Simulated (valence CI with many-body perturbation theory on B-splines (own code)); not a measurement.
## Bh CI: electric-dipole lines

Computed by relativistic CI+MBPT: five valence electrons over a frozen Dirac-Fock core [He], radial functions for each j: 9 s, 9 p, 8 d, 6 f, 3 g, 1 h, with the one-electron correlation potential Σ1 (screened to all orders), the two-electron term Σ2, the three-electron term Σ3, Breit, model QED; selected single and double excitations, second order for the rest (own B-spline code, finite nucleus).

The last digits are not significant, and no measured levels were compared; by estimate large intervals hold to a few tenths of a per cent, small ones and those within an open d or f shell to about a per cent. Among the levels kept, up to 1500 cm⁻¹ of a level comes from second order outside the variational space, and about a tenth of that is noise between levels of different J, which matters for small intervals.

Lines 101 to 150 of 264 in falling wavelength, among levels below 2222.6 Ry, chosen from the strongest by gf and those to the six lowest levels. Wavelengths and rates use the calculated energies. Electric multipoles are in the length gauge, E1 and E2 with the static RPA response of the core. Weak lines are less certain than strong ones. Lines between different terms over intervals too small for the method are left out, as are lines whose strength nearly cancels. The highest levels of a list are the least certain.

Levels are named by their leading jj configuration (3d3/2^4 stands for four electrons in 3d with j = 3/2), which in mixed levels can hold well under half, so a name can repeat and another be missing. Letters in brackets count levels of one name in rising energy.

```tsv
λ vac (nm)	Upper	Lower	A (s⁻¹)	log gf	Branch %
0.1322	(2s 2p1/2^2 2p3/2 3p3/2) J=5/2 [b]	(2s^2 2p1/2^2 3p3/2) J=3/2	4.05e+14	-0.20	7.4
0.1322	(2s 2p1/2 2p3/2^3) J=1/2	(2s^2 2p1/2 2p3/2^2) J=1/2	3.51e+14	-0.74	27.6
0.1320	(2p1/2 2p3/2^4) J=1/2	(2s 2p1/2 2p3/2^3) J=1/2	6.94e+14	-0.44	32.7
0.1320	(2p1/2 2p3/2^4) J=1/2	(2s 2p1/2 2p3/2^3) J=3/2 [b]	1.41e+15	-0.13	66.3
0.1319	(2s 2p1/2^2 2p3/2 3p1/2) J=1/2	(2s^2 2p1/2^2 3p1/2) J=1/2	7.02e+14	-0.44	19.5
0.1319	(2s^2 2p1/2 2p3/2 3d5/2) J=5/2 [b]	(2s^2 2p1/2^2 3p3/2) J=3/2	2.81e+14	-0.36	4.1
0.1319	(2s 2p1/2^2 2p3/2 3p1/2) J=3/2 [b]	(2s^2 2p1/2^2 3p1/2) J=1/2	7.26e+14	-0.12	28.3
0.1319	(2s 2p1/2^2 2p3/2 3d3/2) J=3/2 [b]	(2s^2 2p1/2^2 3d3/2) J=3/2	7.08e+14	-0.13	36.6
0.1319	(2s 2p1/2^2 2p3/2 3s) J=1/2	(2s^2 2p1/2^2 3s) J=1/2	6.79e+14	-0.45	25.4
0.1318	(2s 2p1/2^2 2p3/2 3d3/2) J=5/2 [b]	(2s^2 2p1/2^2 3d3/2) J=3/2	7.13e+14	0.05	56.6
0.1318	(2s^2 2p1/2 2p3/2 3d5/2) J=1/2	(2s^2 2p1/2^2 3p3/2) J=3/2	2.77e+14	-0.84	6.0
0.1317	(2s 2p3/2^4) J=1/2	(2s^2 2p3/2^3) J=3/2	1.07e+15	-0.26	98.5
0.1317	(2s^2 2p1/2 2p3/2 3d5/2) J=3/2 [b]	(2s^2 2p1/2^2 3p3/2) J=3/2	2.16e+14	-0.65	3.9
0.1316	(2s 2p1/2^2 2p3/2 3d3/2) J=1/2 [b]	(2s^2 2p1/2^2 3d3/2) J=3/2	7.14e+14	-0.43	34.6
0.1316	(2s 2p1/2^2 2p3/2 3p3/2) J=3/2 [b]	(2s^2 2p1/2^2 3p3/2) J=3/2	4.47e+14	-0.33	13.1
0.1315	(2s 2p1/2^2 2p3/2 3s) J=3/2 [b]	(2s^2 2p1/2^2 3s) J=1/2	6.56e+14	-0.17	43.7
0.1314	(2s 2p1/2^2 2p3/2^2) J=1/2	(2s^2 2p1/2^2 2p3/2) J=3/2	5.49e+14	-0.55	100.0
0.1314	(2s 2p1/2^2 2p3/2^2) J=3/2	(2s^2 2p1/2^2 2p3/2) J=3/2	1.07e+15	0.04	100.0
0.1314	(2s 2p1/2^2 2p3/2 3p3/2) J=1/2 [b]	(2s^2 2p1/2^2 3p3/2) J=3/2	3.70e+14	-0.72	9.9
0.1308	(2s 2p1/2 2p3/2^3) J=3/2 [b]	(2s^2 2p1/2 2p3/2^2) J=5/2	8.67e+14	-0.05	68.8
0.1306	(2s 2p1/2 2p3/2^3) J=3/2 [b]	(2s^2 2p1/2 2p3/2^2) J=3/2	5.04e+13	-1.29	4.0
0.1305	(2s 2p1/2 2p3/2^3) J=1/2	(2s^2 2p1/2 2p3/2^2) J=3/2	9.14e+14	-0.33	71.9
0.1297	(2p1/2^2 2p3/2^3) J=3/2	(2s 2p1/2^2 2p3/2^2) J=5/2	2.77e+14	-0.55	17.6
0.1260	(2s^2 2p1/2^2 4d3/2) J=3/2	(2s^2 2p1/2^2 3p1/2) J=1/2	4.17e+14	-0.40	46.4
0.1243	(2s^2 2p1/2^2 4p3/2) J=3/2	(2s^2 2p1/2^2 3s) J=1/2	9.84e+13	-1.04	50.2
0.1111	(2s^2 2p1/2^2 3p3/2) J=3/2	(2s 2p1/2^2 2p3/2^2) J=5/2	9.31e+10	-4.16	0.1
0.07255	(2s^2 2p1/2 2p3/2 3p1/2) J=3/2 [a]	(2s 2p1/2^2 2p3/2^2) J=1/2	2.31e+11	-4.14	1.1
0.07230	(2s^2 2p1/2^2 4p1/2) J=1/2	(2s 2p1/2^2 2p3/2^2) J=1/2	5.25e+11	-4.08	0.1
0.07209	(2s^2 2p1/2 2p3/2 3p1/2) J=3/2 [b]	(2s 2p1/2^2 2p3/2^2) J=1/2	3.97e+12	-2.91	9.5
0.07177	(2s^2 2p1/2 2p3/2 3p1/2) J=3/2 [a]	(2s 2p1/2^2 2p3/2^2) J=5/2	2.66e+11	-4.09	1.2
0.07174	(2s^2 2p1/2 2p3/2 3p1/2) J=5/2	(2s 2p1/2^2 2p3/2^2) J=5/2	7.05e+11	-3.49	3.1
0.07132	(2s^2 2p1/2 2p3/2 3p1/2) J=3/2 [b]	(2s 2p1/2^2 2p3/2^2) J=5/2	5.19e+12	-2.80	12.4
0.07078	(2s 2p1/2^2 2p3/2 3s) J=3/2 [a]	(2s 2p1/2^2 2p3/2^2) J=1/2	5.56e+14	-0.78	27.6
0.07047	(2s^2 2p1/2 2p3/2 3s) J=3/2 [a]	(2s^2 2p1/2 2p3/2^2) J=1/2	2.48e+12	-3.13	0.3
0.07041	(2s^2 2p1/2 2p3/2 3s) J=1/2	(2s^2 2p1/2 2p3/2^2) J=1/2	5.67e+14	-1.07	25.8
0.07037	(2s^2 2p1/2 2p3/2 3s) J=3/2 [b]	(2s^2 2p1/2 2p3/2^2) J=1/2	5.65e+14	-0.77	26.5
0.07033	(2s 2p1/2^2 2p3/2 3s) J=1/2	(2s 2p1/2^2 2p3/2^2) J=3/2	1.41e+15	-0.68	52.8
0.07032	(2s 2p1/2^2 2p3/2 3s) J=1/2	(2s 2p1/2^2 2p3/2^2) J=1/2	5.78e+14	-1.07	21.7
0.07025	(2s 2p1/2^2 2p3/2 3s) J=5/2	(2s 2p1/2^2 2p3/2^2) J=5/2	7.98e+14	-0.45	93.5
0.07024	(2s 2p1/2^2 2p3/2 3s) J=3/2 [b]	(2s 2p1/2^2 2p3/2^2) J=3/2	7.54e+14	-0.65	50.2
0.07019	(2s^2 2p1/2^2 3s) J=1/2	(2s^2 2p1/2^2 2p3/2) J=3/2	1.69e+15	-0.60	100.0
0.07005	(2s^2 2p1/2 2p3/2 3s) J=3/2 [a]	(2s^2 2p1/2 2p3/2^2) J=5/2	1.35e+14	-1.40	13.7
0.07003	(2s 2p1/2^2 2p3/2 3s) J=3/2 [a]	(2s 2p1/2^2 2p3/2^2) J=5/2	1.28e+15	-0.42	63.4
0.07001	(2s^2 2p1/2 2p3/2 3s) J=5/2	(2s^2 2p1/2 2p3/2^2) J=5/2	7.96e+14	-0.45	71.8
0.07000	(2s^2 2p1/2 2p3/2 3s) J=3/2 [a]	(2s^2 2p1/2 2p3/2^2) J=3/2	7.24e+14	-0.67	73.6
0.06995	(2s^2 2p1/2 2p3/2 3s) J=5/2	(2s^2 2p1/2 2p3/2^2) J=3/2	5.66e+13	-1.60	5.1
0.06995	(2s^2 2p1/2 2p3/2 3s) J=3/2 [b]	(2s^2 2p1/2 2p3/2^2) J=5/2	1.23e+15	-0.44	57.5
0.06993	(2s^2 2p1/2 2p3/2 3s) J=1/2	(2s^2 2p1/2 2p3/2^2) J=3/2	1.41e+15	-0.68	64.1
0.06989	(2s^2 2p1/2 2p3/2 3s) J=3/2 [b]	(2s^2 2p1/2 2p3/2^2) J=3/2	1.90e+14	-1.25	8.9
0.06979	(2s^2 2p1/2^2 4s) J=1/2	(2s^2 2p1/2 2p3/2^2) J=1/2	1.05e+12	-3.81	0.1
```

The calculation behind this took 4.7 min on one thread of Intel Xeon Platinum 8259CL (Skylake/Cascade Lake). The host was shared with other jobs.
